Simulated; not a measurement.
`C[O][SnH]([OH])[Br]` + CH₄ → `[CH3][SnH]([OH])[Br]` + CH₃OH  (formal exchange of groups at the Sn–O bond)

Gas-phase electronic energies from the program, PBE0-D4/def2-TZVP geometries. CCSD(T)/CBS adds triple-zeta CCSD(T) − MP2 to the extrapolated MP2 energy (def2 sets, frozen cores). This one scheme is used for every species. Functionals use def2-TZVPP. B3LYP here is the variant with VWN-RPA as its local correlation; programs differ in this. Elements past krypton have def2 core potentials. For Br, Sn outer-core shells are correlated without core-valence functions, which leaves a few kJ/mol of doubt a bond. Scalar relativity is left out up to krypton. Each species was taken in one conformer, which may not be the lowest.

`C[O][SnH]([OH])[Br]`:

Cartesian coordinates in Å:
```
C -1.465 -0.771 0.570
O -0.135 -0.890 0.119
Sn 1.071 0.634 0.006
O 2.418 0.081 -1.275
Br -0.271 2.508 -0.894
H -1.518 -0.568 1.647
H -2.016 0.017 0.043
H -1.967 -1.723 0.379
H 1.842 1.069 1.449
H 2.041 -0.358 -2.043
```

CH₄:

Cartesian coordinates in Å:
```
C 0.000 0.000 0.000
H -0.918 0.503 0.302
H 0.859 0.557 0.374
H 0.046 -0.051 -1.088
H 0.014 -1.009 0.412
```

`[CH3][SnH]([OH])[Br]`:

Cartesian coordinates in Å:
```
C -0.685 -1.229 -0.464
Sn 0.332 0.604 -0.182
O -0.278 1.252 1.563
Br 2.775 0.177 0.031
H -0.363 -1.693 -1.396
H -0.447 -1.882 0.374
H -1.759 -1.046 -0.494
H 0.176 1.842 -1.347
H 0.249 1.974 1.914
```

CH₃OH:

Cartesian coordinates in Å:
```
C 0.136 -0.265 0.196
O 0.108 0.984 -0.456
H 1.113 -0.355 0.672
H 0.018 -1.103 -0.502
H -0.631 -0.346 0.976
H -0.744 1.085 -0.885
```

(1) Is it downhill or uphill in electronic energy at CCSD(T)/CBS, and by how much? (An estimate is asked.)

(2) What do these levels give: r2SCAN-D4, B3LYP-D4, ωB97X-V, PBE, HF/def2-QZVPP, MP2/CBS(def2)? (An estimate is asked.)

Largest T1 diagnostic among the species: 0.012.

Answers

(1) The program gave: Uphill: ΔE = +8.6 kcal/mol.

(2) The calculation gave: r2SCAN-D4 9.7, B3LYP-D4 9.6, ωB97X-V 8.9, PBE 8.0, HF/def2-QZVPP 8.9, MP2/CBS(def2) 8.6 kcal/mol.

From PBE to PBE0 (25 % exact exchange), in def2-TZVPP and without D4, ΔE moves by −1.2 kcal/mol. The D4 term adds +0.8 kcal/mol with B3LYP and +0.5 kcal/mol with PBE0; it sums over pairs of atoms, weighted by their polarisabilities, and B3LYP, whose exchange is more repulsive, gets the larger term.

Wall-clock times of runs on species here (5 to 10 atoms): PBE0-D4/def2-TZVPP single point (4 runs), 0.25 to 7 s each on 2 to 4 threads; r2SCAN-D4/def2-TZVPP single point (4 runs), 0.6 to 8.5 s each on 2 to 4 threads; wB97X-V/def2-TZVPP single point (4 runs), 0.75 to 15 s each on 2 to 4 threads; MP2/def2-QZVPP single point (2 runs), 6.5 to 15 s each on 2 to 4 threads, plus one NVIDIA H100 GPU for one of the runs; PBE0-D4/def2-TZVP relaxation (4 runs), 0.85 s to 1.7 min each on 2 to 4 threads, plus one NVIDIA H100 GPU for one of the runs; CCSD(T)/def2-QZVPP single point (2 runs), 4.8 to 87 s each on 2 threads. They ran on AMD EPYC 7R13 or Intel Xeon Platinum 8488C (where recorded). Some hosts and some GPUs were shared with other jobs. The program was a development build.
